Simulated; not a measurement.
The numbers below are computed, except where a source is named.
Rh2+, 43 electrons, occupied as [Ar] 3d10 4s2 4p5.5 4d7 5d0.5 (fractional occupations, a model configuration).

Level of theory: Dirac Kohn-Sham, B86b exchange with PBE correlation, spin-unpolarised, spherical densities, finite nucleus; open shells fill j = l - 1/2 first; Fermi nuclear charge, rms radius 4.4945 fm (a radial shooting solver on a logarithmic mesh with Libxc functionals).

Energy parts (hartree):
| part | energy |
|---|---|
| total | -4783.39903 |
| kinetic | 4986.89507 |
| electron-nucleus | -11539.31783 |
| Hartree | 1907.58116 |
| exchange-correlation | -138.55743 |

Orbitals (lengths in bohr, moments of r in powers of bohr; <r^-3> diverges for s and p1/2):
orbital  occ.  eigenvalue (hartree)  <r^-3>
1s1/2       2             -847.2886       -
2s1/2       2             -123.6508       -
2p1/2       2             -114.5598       -
2p3/2       4             -109.2433    3022
3s1/2       2             -22.90672       -
3p1/2       2             -19.34757       -
3p3/2       4             -18.43283   527.9
3d3/2       4             -12.13173   79.65
3d5/2       6             -11.95133   75.38
4s1/2       2              -3.98107       -
4p1/2       2              -2.89213       -
4p3/2     3.5              -2.74536   84.80
4d3/2       4              -1.10560   7.888
4d5/2       3              -1.08821   7.405
5s1/2       0              -0.80330       -
5p1/2       0              -0.58352       -
5p3/2       0              -0.56798   9.014
5d3/2     0.5              -0.31090  0.6545
5d5/2       0              -0.30945  0.6249

The highest occupied level is 5d3/2 at -8.460 eV. The configuration is held as typed, so some empty levels lie below it. The density falls to 0.001 e/bohr^3 at r = 3.74 bohr.

The calculation behind this took 0.14 s on one thread (processor not recorded).
